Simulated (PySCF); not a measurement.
Stepwise substitution at one centre (Ga C2H5-I). All species are isolated molecules in the gas phase. One relaxed conformer stands for each flexible species; it need not be the lowest. Strings in code marks are SMILES.

All values below come from PBE-D3(BJ)/def2-TZVP // PBE-D3(BJ)/def2-SVP in PySCF 2.14.0. Excitations are Tamm–Dancoff values on a coarser integration grid. The basis has no diffuse functions, so Rydberg states are missing or too high.

```csv
species,T1 excitation (TDA) (eV),S1 oscillator strength,S1–T1 gap (TDA) (eV),LUMO (eV),HOMO (eV)
0 of 3 C2H5 replaced by I (`C[CH2][Ga]([CH2]C)[CH2]C`),4.12,0.000,0.26,-1.37,-5.66
"1 of 3 C2H5 replaced by I (`[I][Ga]([CH2]C)[CH2]C` (C–C–Ga–I torsion -3°, I–Ga–C–C torsion -5°))",3.93,0.000,0.13,-1.90,-5.91
2 of 3 C2H5 replaced by I (`[I][Ga]([CH2]C)[I]` (C–C–Ga–I torsion 180°)),3.87,0.000,0.17,-2.35,-6.36
3 of 3 C2H5 replaced by I,3.06,0.000,0.28,-3.46,-6.65
```
